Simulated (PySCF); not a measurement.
A species of formula C7H13NO has this rotational fingerprint, computed with PySCF 2.14.0, PBE0-D3(BJ)/def2-SVP geometry optimisation, gas phase:

| Quantity | Value |
| --- | --- |
| Rotational constants | A = 1869, B = 1311, C = 934.7 MHz |
| Dipole components | \|μa\| = 0.83 D, \|μb\| = 1.74 D, \|μc\| = 2.59 D |
| Inertial defect | -115.04 u·Å² |
| κ | -0.19 |

Question: Which structure is it? (One computed conformer of each.)
A. `[CH2:1]=[CH:2][CH2:3][C@@H:4]([CH3:5])[CH2:6][C:7]([NH2:8])=[O:9]` with C1–C2–C3–C4 -110°, C2–C3–C4–C5 -66°, C3–C4–C6–C7 62°, C4–C6–C7–N8 -135°, C6–C7–N8–H 5° and 180°
B. `[CH2:1]=[CH:2][C:3](=[O:4])[N:5]([CH3:6])[CH2:7][CH2:8][CH3:9]` with C1–C2–C3–O4 2°, C2–C3–N5–C6 -177°, C3–N5–C7–C8 -87°, N5–C7–C8–C9 -177°
C. `[CH3:1][CH2:2][C:3]([NH:4][CH:5]=[O:6])=[C:7]([CH3:8])[CH3:9]` with C1–C2–C3–N4 67°, C2–C3–N4–C5 30°, C3–N4–C5–O6 1°
D. `[CH2:1]=[CH:2][C:3](=[O:4])[N:5]([CH3:6])[CH:7]([CH3:8])[CH3:9]` with C1–C2–C3–O4 5°, C2–C3–N5–C6 5°, C3–N5–C7–C8 124°
E. `[CH3:1]/[CH:2]=[CH:3]\[CH2:4][CH2:5][NH:6][C:7]([CH3:8])=[O:9]` with C2–C3–C4–C5 -97°, C3–C4–C5–N6 -56°, C4–C5–N6–C7 -100°, C5–N6–C7–C8 178°

Answer: A. It is C=CC[C@@H](C)CC(N)=O, an asymmetric top, point group C1. The candidates at the same level (rigid rotor, commonest isotopes):

| SMILES | A (MHz) | B (MHz) | C (MHz) | μa (D) | μb (D) | μc (D) | Δ (u·Å²) | point group | rotor |
| --- | --- | --- | --- | --- | --- | --- | --- | --- | --- |
| C=CC(=O)N(C)C(C)C | 3032 | 991.8 | 891.8 | 1.03 | 3.13 | 0.36 | -109.54 | C1 | near-prolate asymmetric top |
| C/C=C\CCNC(C)=O | 4090 | 656.5 | 613.6 | 2.27 | 2.62 | 1.28 | -69.82 | C1 | near-prolate asymmetric top |
| CCC(NC=O)=C(C)C | 2240 | 1168 | 854.7 | 2.83 | 1.11 | 1.88 | -66.97 | C1 | asymmetric top |
| C=CC(=O)N(C)CCC | 2260 | 1056 | 764.6 | 3.33 | 1.15 | 0.77 | -41.39 | C1 | asymmetric top |
| C=CC[C@@H](C)CC(N)=O | 1869 | 1311 | 934.7 | 0.83 | 1.74 | 2.59 | -115.04 | C1 | asymmetric top |

`CCC(NC=O)=C(C)C` has A 20 % too high; `C=CC(=O)N(C)CCC` has A 21 % too high; `C=CC(=O)N(C)C(C)C` has A 62 % too high; `C/C=C\CCNC(C)=O` has A 119 % too high. No structure here is proved a minimum.

Time and hardware: 5 timed runs behind this (PBE0-D3(BJ)/def2-SVP geometry optimisation; inputs of 22 atoms) needed 3.2 to 7.4 min of wall time each (median 4 min), on one thread of Arm Neoverse V2 (where recorded). Some hosts were shared with other jobs.
